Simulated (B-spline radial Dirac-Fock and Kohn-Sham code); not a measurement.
## Dipole and non-dipole photoemission parameters of Cm 4f5/2

System: atomic curium, configuration [Rn] 5f7 6d1 7s2; threshold 484.0 eV (tabulated edge). Level of theory: Dirac-Hartree-Slater photoionisation with a Latter tail; cross sections with all multipoles, angular parameters from the dipole term and its interference with E2; a radial atomic solver.

For linearly polarised light dσ/dΩ = σ/(4π) [1 + β P₂(cos θ) + (δ + γ cos²θ) sin θ cos φ], with θ from the polarisation vector and φ the angle between the beam and the projection of the electron momentum on the plane normal to the polarisation.

```
hν (eV)  σ (kb)      β       γ      δ
    600    1300  0.737  -0.001  0.001
    618       ?      ?       ?      ?
    793    1340  0.377  -0.040  0.000
    849    1210  0.424  -0.046  0.003
    905    1080  0.477  -0.051  0.006
   1130     694  0.668  -0.053  0.020
   1190     618  0.709  -0.049  0.024
   1410     411  0.828  -0.024  0.038
 1486.9     359  0.860  -0.012  0.043
   2040     150  1.002   0.108  0.072
   2230     116  1.028   0.156  0.081
   2690    65.5  1.064   0.277  0.101
   6000    4.29  1.011   1.020  0.223
   6050    4.16  1.009   1.029  0.224
   6860    2.61  0.979   1.165  0.252
   8840   0.990  0.910   1.441  0.317
  10800   0.450  0.849   1.656  0.379
  12000   0.295  0.816   1.767  0.416
```

Question: Give the values at 618 eV.

Answer: σ = 1450 kb, β = 0.591, γ = -0.009, δ = 0.000.

Values without a named source are computed, but for edge energies of neutral atoms, which are taken from tables.
